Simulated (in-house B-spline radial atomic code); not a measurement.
**Solving the quasi-particle equation for 6s up of Fr⁸⁺**

Configuration [Xe] 4f14 5d10 6s1, highest spin, start PBE0; correlation leaves out the 2 deepest shells. Computed with a B-spline radial code for spherical atoms: all electrons, scalar-relativistic (spin-free one-electron X2C), finite nucleus, each spin shell either full or empty, empty states to l = 9 with an (l + 1/2)⁻⁴ tail; G0W0 by contour deformation at full frequency.

At the mean-field level ε = -118.112 eV the matrix elements are Σx = -26.077 eV, v_xc = -23.305 eV and Σc(ε) = -2.661 eV, and the slope of the correlation self-energy is dΣc/dω = -0.0227. The quasi-particle energy solves E = ε + Σx − v_xc + Σc(E).

(1) What does the linearised equation give?

(2) How does that compare with the full solution and with static screening?

Answers

(1) Z = 1/(1 − dΣc/dω) = 1/1.0227 = 0.9778. The first-order shift is Σx − v_xc + Σc(ε) = -26.077 − (-23.305) + (-2.661) = -5.433 eV, so E ≈ ε + Z × shift = -118.112 + 0.9778 × (-5.433) = -123.424 eV.

(2) Solving the equation at full frequency dependence gives E = -123.429 eV, where Σc = -2.544 eV and the weight is 0.979; the linearised value is off by 5 meV. Leaving Z out would give -123.545 eV. Static COHSEX puts -4.456 eV in place of Σc and gives -125.340 eV, 1.91 eV deeper.

The calculation behind this needed 11 s of wall time on one thread of Arm Neoverse V1. The host was shared with other jobs.
